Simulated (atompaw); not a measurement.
**Logarithmic derivatives: Ag (Z = 47), PAW (atompaw)**

atompaw 4.2.0.5 input, output lines left out:

```
Ag 47
GGA-PBE scalarrelativistic loggrid 1500 logderivrange -7 5 301
5 5 4 0 0 0
5 0 0
5 1 0
0 0 0
c
c
c
c
v
c
c
v
v
c
v
2
2.15 1.85 2.10 1.60
y
1.15
n
n
y
-0.75
n
custom polynom2 7 10 vanderbiltortho besselshape
bessel
2.15
2.15
1.15
2.15
1.30
2.15
```

The phase is arctan(r·u′/u) with u = r·R(r), unwrapped; energies in Ry, scanned from -7 to 5 Ry. A pole is an energy at which the radial function vanishes at the test radius. The pseudo phase is shifted by a multiple of π to meet the all-electron one at the reference energy, and phase errors are pseudo minus all-electron; the curves can meet again beyond the range given. Levels narrower than the energy grid can be missing from the lists of poles.

| channel | radius (bohr) | reference energy (Ry) | poles, all-electron | poles, pseudo | unbroken range about the reference energy with phases within 0.05 rad | phase error 1 Ry above the reference energy (rad) |
| --- | --- | --- | --- | --- | --- | --- |
| s | 2.16 | -0.83 | 3.51 | -6.38, 3.49 | above -6.3 | -0.000 |
| p | 2.16 | -0.46 | -4.79 | -4.79 | the whole range | -0.000 |
| d | 2.16 | -1.15 | -0.61 | -0.61 | below 2.5 | -0.000 |

Note: ghost state, extra bound levels that the all-electron valence spectrum of the same l lacks: s at -87.1 eV. A true bound ghost makes a file unfit for plane-wave use.

Phases in the s channel:

| E (Ry) | all-electron | pseudo |
| --- | --- | --- |
| -7.00 | 1.399 | 4.503 |
| -6.76 | 1.387 | 4.492 |
| -6.52 | 1.378 | 4.445 |
| -6.28 | 1.370 | 1.404 |
| -6.04 | 1.362 | 1.369 |
| -5.80 | 1.355 | 1.356 |
| -5.56 | 1.347 | 1.347 |
| -5.32 | 1.339 | 1.338 |
| -5.08 | 1.330 | 1.329 |
| -4.84 | 1.321 | 1.320 |
| -4.60 | 1.311 | 1.310 |
| -4.36 | 1.300 | 1.299 |
| -4.12 | 1.288 | 1.287 |
| -3.88 | 1.274 | 1.273 |
| -3.64 | 1.259 | 1.258 |
| -3.40 | 1.241 | 1.240 |
| -3.16 | 1.220 | 1.220 |
| -2.92 | 1.196 | 1.196 |
| -2.68 | 1.168 | 1.167 |
| -2.44 | 1.133 | 1.133 |
| -2.20 | 1.091 | 1.090 |
| -1.96 | 1.036 | 1.036 |
| -1.72 | 0.966 | 0.966 |
| -1.48 | 0.872 | 0.872 |
| -1.24 | 0.741 | 0.741 |
| -1.00 | 0.555 | 0.555 |
| -0.76 | 0.294 | 0.294 |
| -0.52 | -0.041 | -0.041 |
| -0.28 | -0.395 | -0.395 |
| -0.04 | -0.693 | -0.693 |
| 0.20 | -0.912 | -0.912 |
| 0.44 | -1.065 | -1.065 |
| 0.68 | -1.175 | -1.175 |
| 0.92 | -1.256 | -1.256 |
| 1.16 | -1.318 | -1.318 |
| 1.40 | -1.366 | -1.366 |
| 1.64 | -1.405 | -1.405 |
| 1.88 | -1.438 | -1.438 |
| 2.12 | -1.465 | -1.465 |
| 2.36 | -1.489 | -1.489 |
| 2.60 | -1.509 | -1.510 |
| 2.84 | -1.528 | -1.528 |
| 3.08 | -1.544 | -1.545 |
| 3.32 | -1.560 | -1.561 |
| 3.56 | -1.574 | -1.575 |
| 3.80 | -1.587 | -1.589 |
| 4.04 | -1.600 | -1.602 |
| 4.28 | -1.612 | -1.615 |
| 4.52 | -1.624 | -1.627 |
| 4.76 | -1.636 | -1.640 |
| 5.00 | -1.647 | -1.653 |

Cost: the atompaw run behind this took 2.5 s of wall time on one thread (processor not recorded).
